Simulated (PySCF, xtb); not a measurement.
C₃H₈STe, SMILES CC[Te]SC. One conformer was computed; it need not be the lowest.

Harmonic wavenumbers (cm⁻¹) from GFN2-xTB run with xtb at its own minimum, in rising order: 52, 80, 106, 137, 181, 251, 266, 363, 501, 705, 732, 941, 943, 969, 1008, 1078, 1221, 1234, 1315, 1409, 1449, 1453, 1454, 1495, 1505, 3003, 3006, 3012, 3018, 3027, 3033, 3041, 3055.

Task: What does PBE0-D3(BJ)/def2-SVP (PySCF) give at its own minimum? (Estimate from the structure and the level; the computed values follow.)

Result: 68, 93, 127, 162, 195, 267, 284, 361, 499, 718, 720, 960, 962, 965, 982, 1079, 1214, 1245, 1325, 1382, 1433, 1440, 1450, 1458, 1478, 3046, 3062, 3085, 3135, 3149, 3169, 3174, 3192. Paired by order, the mean absolute difference is 36 cm⁻¹ and the zero-point energies are 64.4 and 65.6 kcal/mol.
